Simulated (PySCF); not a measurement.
Excitations are Tamm–Dancoff values on a coarser integration grid. The basis has no diffuse functions, so Rydberg states are missing or too high.

Cartesian coordinates (Å):
SMILES: C(=O)=[SiH2]
```xyz
5

O      2.0485    -0.0092    -0.0522
C      0.9208    -0.0016     0.0654
Si    -0.8789     0.0171     0.5554
H     -1.0504    -1.1449    -0.3998
H     -1.0401     1.1385    -0.4488
```
Charge 0, spin multiplicity 1.

What is the computed vertical ionisation energy (Delta-SCF), brightest of the four lowest singlets (TDA), HOMO, LUMO, total energy, dipole moment, HOMO–LUMO gap and S1–T1 gap (TDA) (B3LYP-D3(BJ)/def2-TZVP // PBE0-D4/def2-TZVP in PySCF 2.14.0)?


```yaml
vertical ionisation energy (Delta-SCF): 9.10 eV
brightest of the four lowest singlets (TDA): 4.91 eV
HOMO: -6.65 eV
LUMO: -2.06 eV
total_energy: -404.0540 Ha
dipole_moment: 0.42 D
HOMO–LUMO gap: 4.58 eV
S1–T1 gap (TDA): 0.47 eV
```
